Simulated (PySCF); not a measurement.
B2O2, charge +1, doublet, at a GFN2-xTB geometry (a state made from the parent by changing its charge; the spin is typed, not shown lowest). Base run: PBE0/def2-SVP in PySCF.

Geometry (Å):
```xyz
4

O      0.0000     0.0000    -2.0025
B      0.0000     0.0000    -0.8381
B      0.0000     0.0000     0.8381
O      0.0000     0.0000     2.0025
```
Charge +1, spin multiplicity 2.
Orbitals are unrestricted.
All else is at PySCF's defaults.
Base energy -199.29223 Eh. The base SCF settled on an excited state of the cation: the restricted open-shell doublet below is 1.32 eV lower, whereas for one and the same state the unrestricted energy cannot be the higher. Every ΔE is measured from this excited state, so the step to the neutral molecule is not the first ionisation energy.

The base run was repeated with changes; each row names its change, and settings that it needs were set with it.

```json
[
 {"change": "base", "ΔE vs base (eV)": "0.00", "<S^2>": "0.760", "SCF cycles": "13", "outcome": "converged"},
 {"change": "charge = 1; multiplicity = 6; reference = restricted open-shell", "ΔE vs base (eV)": "-", "<S^2>": "-", "SCF cycles": "50", "outcome": "not converged"},
 {"change": "reference = restricted open-shell", "ΔE vs base (eV)": "-1.32", "<S^2>": "0.750", "SCF cycles": "11", "outcome": "converged"},
 {"change": "charge = 0; multiplicity = 1", "ΔE vs base (eV)": "-15.10", "<S^2>": "0.000", "SCF cycles": "9", "outcome": "converged"},
 {"change": "charge = 3; multiplicity = 2; reference = restricted open-shell", "ΔE vs base (eV)": "?", "<S^2>": "0.750", "SCF cycles": "11", "outcome": "converged"},
 {"change": "charge = 1; multiplicity = 4", "ΔE vs base (eV)": "4.16", "<S^2>": "3.755", "SCF cycles": "12", "outcome": "converged"},
 {"change": "charge = 1; multiplicity = 6", "ΔE vs base (eV)": "13.05", "<S^2>": "8.758", "SCF cycles": "12", "outcome": "converged"},
 {"change": "charge = 2; multiplicity = 3; reference = restricted open-shell", "ΔE vs base (eV)": "20.53", "<S^2>": "2.000", "SCF cycles": "10", "outcome": "converged"},
 {"change": "charge = 2; multiplicity = 3", "ΔE vs base (eV)": "?", "<S^2>": "?", "SCF cycles": "11", "outcome": "converged"},
 {"change": "charge = 2; multiplicity = 1", "ΔE vs base (eV)": "?", "<S^2>": "0.000", "SCF cycles": "12", "outcome": "converged"},
 {"change": "charge = 3; multiplicity = 2", "ΔE vs base (eV)": "49.77", "<S^2>": "1.765", "SCF cycles": "12", "outcome": "converged"}
]
```

Question: Some entries are withheld; supply them.

Answer: 
- charge = 3; multiplicity = 2; reference = restricted open-shell, ΔE vs base (eV): 52.48
- charge = 2; multiplicity = 3, ΔE vs base (eV): 19.10
- charge = 2; multiplicity = 3, <S^2>: 2.005
- charge = 2; multiplicity = 1, ΔE vs base (eV): 21.75

Open shells are given as the SCF converged; they aren't shown to be the lowest states, and a large step between rows can be another state.

All states are at the same geometry, so the differences are vertical. Another spin state of an ion may lie lower. Anions depend strongly on diffuse functions, and one that lies above the neutral species isn't bound at this level. A row whose <S^2> is well above S(S+1) is a mixture of spin states.
